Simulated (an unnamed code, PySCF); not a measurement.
C₉H₆N₄, SMILES C1=CC2=NC=NC3=NC=CC(=C1)N23.

Geometry: PBE0-D3(BJ)/def2-SVP.

Vertical ionisation energy (IE) and electron affinity (EA) in eV. Rows of orbital energies are one-electron estimates. Where ΔSCF, EOM or ADC give a negative EA the extra electron is unbound and the value depends on the basis.

| level | IE | EA |
|---|---|---|
| −ε(HOMO), −ε(LUMO), M06-2X/def2-SVP (PySCF) | 6.55 | 1.56 |
| −ε(HOMO), −ε(LUMO), PBE/def2-SVP (PySCF) | 4.91 | 3.10 |
| ΔSCF, PBE/def2-SVPD (unnamed code), final states of multiplicity 2 and 2 | 7.38 | 0.90 |

Task: What vertical singlet–triplet gap does ΔSCF give with CAM-B3LYP/def2-SVPD (unnamed code) and with PBE/def2-SVPD (unnamed code)? (The exact figures need the calculation; the answer reports its results.)

Result: 1.98 and 1.77 eV (triplet above singlet where positive).
